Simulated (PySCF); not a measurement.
Species: C8H6N2.
Atom-mapped SMILES: `[N:1]#[C:2][C@@:3]12[CH2:4][CH:5]=[CH:6][C@:7]1([C:8]#[N:9])[CH2:10]2`

Structure used (PBE0-D3(BJ)/def2-SVP), in Å, numbered top down from 1:
```
atom  x, y, z in Å
N1    -2.647   -1.986   -0.636
C2    -1.772   -1.372   -0.191
C3    -0.670   -0.638    0.368
C4     0.720   -1.268    0.324
C5     1.641   -0.099    0.123
C6     0.987    1.052   -0.059
C7    -0.490    0.870    0.075
C8    -1.387    1.606   -0.774
N9    -2.092    2.221   -1.456
C10   -0.954    0.388    1.429
H11    0.935   -1.829    1.249
H12    0.796   -1.987   -0.509
H13    2.728   -0.201    0.137
H14    1.434    2.029   -0.249
H15   -2.005    0.546    1.679
H16   -0.242    0.484    2.252
```

Probes without a nucleus sit at each ring's centroid and 1 Å off its mean plane on both sides; NICS is minus the shielding there, NICSzz its component along the normal. Level: GIAO CAM-B3LYP/pcSseg-1 (PySCF, non-relativistic, gas phase) on the PBE0-D3(BJ)/def2-SVP geometry, one conformer.

Rings: 1. C3–C4–C5–C6–C7; 2. C3–C7–C10.

| set | NICS(0) | NICS(1), two faces | NICS(1)zz, two faces |
| --- | --- | --- | --- |
| P | -42.8 | -8.9 / -8.6 | -20.6 / -21.5 |
| Q | -6.7 | -2.9 / -6.5 | -1.7 / -4.2 |

Task: Which set (ppm) belongs to which ring?

Result: P = 2, Q = 1.
- 1 (5-membered carbocycle; formal bonds 1 double, 4 single): mean NICS(1)zz -3.0 ppm, near zero. C3, C4, C7 have four or more neighbours; no verdict on aromaticity is drawn.
- 2 (3-membered carbocycle; formal bonds all single): mean NICS(1)zz -21.1 ppm, shielded. C3, C7, C10 have four or more neighbours, and the NICS criterion for π rings isn't applied.

Task: How do the rings differ in shape?

Result: 
```csv
ring,bond lengths (Å),rms pucker (Å),HOMA,nearest outside atom to a NICS(1) probe (Å)
1,"1.527, 1.502, 1.336, 1.495, 1.546",0.02,–,hydrogen 1.37
2,"1.546, 1.510, 1.502",0.00,–,hydrogen 1.43
```

Cost: the CAM-B3LYP/pcSseg-1 NMR shielding run behind this (16 atoms in its input) took 30 s (wall time) on one thread (processor not recorded).
